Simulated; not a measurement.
All-electron atom: Pr3+ in [Kr] 4d10 4f2 5s1.5 5p6 6p0.5 (fractional occupations, a model configuration). All-electron calculation, scalar-relativistic Kohn-Sham, PBE, spin-polarised, spherical densities, finite nucleus; open shells are filled with parallel spins first (spin-orbit coupling, left out, can overturn this in heavy ions); Fermi nuclear charge, rms radius 4.8919 fm. Program: a radial shooting solver on a logarithmic mesh with Libxc functionals.

Radial electron density D(r) = 4 pi r^2 rho(r):

| r (bohr) | D(r) (e/bohr) | spin D(r) |
|---|---|---|
| 0.00246 | 12.67 | 0.00283 |
| 0.003334 | 19.77 | 0.00436 |
| 0.004483 | 29.44 | 0.00636 |
| 0.006075 | 42.22 | 0.00880 |
| 0.008234 | 56.71 | 0.0111 |
| 0.01116 | 69.89 | 0.0121 |
| 0.01512 | 77.30 | 0.0105 |
| 0.0205 | 76.03 | 0.00613 |
| 0.02778 | 69.79 | 0.00257 |
| 0.03765 | 70.35 | 0.00775 |
| 0.05102 | 85.62 | 0.0240 |
| 0.06915 | 101.6 | 0.0315 |
| 0.09371 | 94.45 | 0.00837 |
| 0.126 | 76.71 | 0.00524 |
| 0.1708 | 81.99 | 0.112 |
| 0.2314 | 86.16 | 0.301 |
| 0.3136 | 52.85 | 0.672 |
| 0.4251 | 32.58 | 1.46 |
| 0.5761 | 38.68 | 2.03 |
| 0.7807 | 27.07 | 1.95 |
| 1.058 | 12.44 | 1.81 |
| 1.434 | 8.240 | 1.27 |
| 1.944 | 4.278 | 0.423 |
| 2.613 | 1.117 | 0.150 |
| 3.541 | 0.2784 | 0.194 |
| 4.799 | 0.1077 | 0.106 |
| 6.505 | 0.01649 | 0.0165 |
| 8.815 | 0.0005180 | 0.000518 |

D(r) has 4 maxima, at r = 0.0168, 0.0743, 0.209, 0.581 bohr, and minima at 0.0323, 0.138, 0.422 bohr, inside which lie 1.96, 11.15, 29.01 electrons.

Time and hardware: the calculation behind this needed 0.32 s (wall time) on one thread of Arm Neoverse N1. The host was shared with other jobs.
